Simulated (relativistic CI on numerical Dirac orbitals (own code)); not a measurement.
# Sensitivity of the levels of Db39+ to α and to the nuclear radius

These numbers are calculated, not measured: Dirac-Coulomb-Breit CI, KLI orbitals optimised for each configuration, derivatives by finite differences, unscaled Slater integrals, QED left out (own radial code, finite nucleus).

Configurations in the expansion (outside the closed core [Kr] 4d10 4f14): 5s²5p⁴, 5s5p⁵, 5s²5p³5d, 5p⁶, 5s²5p²5d², 5s²5p³5f, 5s5p⁴5d, 5s²5p²5f². Levels of other configurations are missing.

With x = (α/α₀)² − 1 an excitation energy changes as ω = ω₀ + qx; K = 2q/ω₀ is the relative enhancement. Terms are leading LS components, so labels can repeat. The field-shift factor is F = δν/δ⟨r²⟩ for the transition from the lowest level.

Lowest level 5s²5p⁴ ³P2.

```tsv
Level	ω₀ (cm⁻¹)	q (cm⁻¹)	F (GHz/fm²)
5s²5p⁴ ¹S0	58635	2267	5.5
5s²5p³5d ³D°2	1183080	61390	163
5s²5p³5d ³P°0	1201230	61010	172
5s²5p³5d ³D°1	1208527	71050	109
5s²5p³5d ³F°3	1209818	64060	175
5s²5p⁴ ³P1	1349914	2.19e+06	-2660
5s²5p⁴ ¹D2	1377320	2.183e+06	-2650
5s²5p³5d ³F°4	1426490	300900	226
5s²5p³5d ³D°2	1458964	328500	60.8
5s²5p³5d ³D°3	1533473	313600	205
5s²5p³5d ³D°1	1554997	317900	171
5s5p⁵ ³P°2	2178728	2.381e+06	-14200
5s5p⁵ ¹P°1	2265105	2.374e+06	-13600
```

At this charge energies of transitions that change n are usually good to better than 1 %, and those within a shell (Δn = 0) to a few per cent.

Q: Which transition from the lowest level has the largest |K|?

A: 5s²5p⁴ ³P1 at 1349914 cm⁻¹, K = 3.24.
